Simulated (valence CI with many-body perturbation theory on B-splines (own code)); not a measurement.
Results of a calculation; reference values are marked as such.
**Nb IX: what the settings do**

Level of theory: valence CI with perturbative core correlation (CI+MBPT): five valence electrons over a frozen Dirac-Fock core [Ar] 3d10, radial functions for each j: 6 s, 6 p, 5 d, 3 f, 1 g, with the one-electron correlation potential Σ1 (screened to all orders), the two-electron term Σ2, the three-electron term Σ3, Breit, model QED; selected single and double excitations, second order for the rest, scaled by the run's own slope (own B-spline code, finite nucleus).

No measured levels were compared; by estimate levels hold to about 250 cm⁻¹ or 0.2 % of their energy and the worst to 1 %, as in measured heavy ions of charge 2 to 7; those with d or f electrons hold less well. Among the levels kept, up to 1200 cm⁻¹ of a level comes from second order outside the variational space, and about a tenth of that is noise between levels of different J, which matters for small intervals.

The reference run has the lowest level 4s2 4p3 4S°_3/2 and an ionisation energy of 158.831 eV. Its largest variational space holds 9998 state functions.

Names give the largest LS component (configuration and term), which can be under half, so a name can repeat, a term be missing and a line seem to break the LS rules; names also repeat where a configuration has a term twice.

Changed runs:
A. hole-hole ladder in Σ2 on → off
B. screening of Σ1 on → off
C. size limit of the variational space 10000 → 1500
D. logarithmic knot step 0.27 → 1.1 (bad on purpose)

Excitation energies of the reference run in cm⁻¹, and shifts in cm⁻¹:

| Level | Reference | A | B | C | D |
| --- | --- | --- | --- | --- | --- |
| 4s2 4p3 2D°_3/2 | 25175 | +28 | +8.0 | -18 | -45 |
| 4s2 4p3 2D°_5/2 | 32337 | +26 | +23 | -13 | +137 |
| 4s2 4p3 2P°_1/2 | 51095 | +50 | +26 | -30 | -260 |
| 4s2 4p3 2P°_3/2 | 63009 | +41 | +59 | -38 | +43 |
| 4s 4p4 4P_5/2 | 206215 | -23 | +162 | +60 | -31597 |
| 4s 4p4 4P_3/2 | 218596 | -25 | +187 | +31 | -31305 |
| 4s 4p4 4P_1/2 | 222744 | -23 | +190 | +5.3 | -31274 |
| 4s 4p4 2D_3/2 | 253852 | +10 | +187 | +15 | -30347 |
| 4s 4p4 2D_5/2 | 257705 | +7.5 | +199 | +26 | -30393 |
| 4s 4p4 2S_1/2 | 289795 | +49 | +192 | -19 | -29955 |
| 4s 4p4 2P_3/2 | 292390 | +20 | +203 | +8.1 | -27603 |
| 4s 4p4 2P_1/2 | 312006 | +31 | +236 | -23 | -27712 |
| Ionisation energy (eV) | 158.831 | -0.010 | +0.046 | -0.0033 | -0.509 |

Time and hardware: 4 timed runs behind this took 22 to 38 s of wall time each, on one thread of Intel Xeon 6975P-C (Granite Rapids). The hosts were shared with other jobs, which can slow a run.
